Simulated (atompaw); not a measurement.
**lead (Pb): PAW (atompaw) pseudisation with PBE, scalar-relativistic reference atom.**

atompaw 4.2.0.5 was run on this input:

```
Pb 82
GGA-PBE scalarrelativistic loggrid 2001 logderivrange -5 5 251
6 6 5 4 0 0
6 1 0
0 0 0
c
c
c
c
c
v
c
c
c
c
v
c
c
v
c
3
2.85 2.80 2.00 2.55
y
0.8
n
y
-0.65
n
y
-2.45
n
y
0.3
y
1.2
n
custom rrkj gramschmidtortho sinc
4 0 troulliermartins
2.30
2.85
2.85
2.85
2.85
1.85
2.85
2.85
PWSCFOUT
UPFDX 0.0125d0 UPFXMIN -7.d0 UPFZMESH 82.d0
END
```

Command:

```bash
atompaw < Pb.input > Pb.log
```

The program printed (summary file):

```
[... start of the log left out ...]
         rc =    2.8585077411270219
        irc =         1517
   rc_shape =    2.8000802645732090
    rc_vloc =    2.0121825004517837
    rc_core =    2.5603846570752546
   Vloc: Norm-conserving Troullier-Martins with l= 4;e=   0.0000E+00
   Projector type: RRKJ pseudization + Gram-Schmidt ortho.
   Sinc^2 compensation charge shape zeroed at   2.8001E+00

 Number of basis functions     8
 No.   n  nodes  l      Energy         Cp coeff         Occ
  1    6    5    0   -0.2017025E+01  0.1000000E+01  0.2000000E+01
  2  999    6    0    0.8000000E+00  0.5094031E-01  0.0000000E+00
  3    6    4    1   -0.1262255E+01  0.1000000E+01  0.0000000E+00
  4  999    5    1   -0.6500000E+00  0.4118524E-02  0.0000000E+00
  5    5    2    2   -0.2781684E+01  0.1000000E+01  0.1000000E+02
  6  999    3    2   -0.2450000E+01  0.1303281E+01  0.0000000E+00
  7  999    1    3    0.3000000E+00  0.1000000E+01  0.0000000E+00
  8  999    2    3    0.1200000E+01  0.7433370E+00  0.0000000E+00

 Eigenvalues of overlap operator (in the basis of projectors):
    1       -3.83894308E+01
    2        2.38358686E-02
    3        6.74238733E-02
    4        6.97211996E-02
    5        9.49794273E-01
    6        1.46330136E+00
    7        2.16709959E+02
    8        4.80663467E+02

The overlap operator has at least one negative eigenvalue!
It might be not positive definite...
Program is stopping.
This probably means that your projectors are too similar
or that your PAW basis is incomplete.
Advice: try to change your input parameters (f.i. : reference energies).
```

The run stopped because the overlap operator built from these waves and projectors is not positive definite.

The run took about 10 s on one core of a shared server CPU.
